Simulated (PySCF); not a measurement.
The PySCF input:
```python
from pyscf import gto, scf, dft

mol = gto.Mole()
mol.atom = '''
    C     0.00788728    1.06774097    0.04664582
    C    -0.00763800   -1.03399532   -0.04517160
    C    -1.08467578    0.06806734    0.00750974
    C     1.08556611    0.05246214   -0.00224423
    H     0.01578849    2.13736921    0.09337410
    H    -0.01599358   -1.62576582   -0.95751018
    H    -0.00859656   -1.70312770    0.81208260
    H    -1.73307724    0.04050504    0.89034144
    H    -1.74043106    0.11741518   -0.86891810
    H     1.74141305    0.01552159    0.87472563
    H     1.73405923    0.09243173   -0.88453390
'''
mol.basis = '3-21g'
mol.spin = 1
mol.verbose = 3
mol.build()

mf = dft.UKS(mol)
mf.xc = 'pbe0'
mf.kernel()
mf.analyze()
```

### Question
What does this run give for the nuclear repulsion energy, dipole moment, total energy, HOMO energy, <S^2>?

### Answer

The nuclear repulsion energy is 120.1116 Eh. The dipole moment comes out as 0.18 D and the total energy is -155.494773 Ha. The HOMO energy is -5.13 eV and the <S^2> is 0.755.

These values belong to the state on which the SCF converged, which isn't shown to be the lowest.
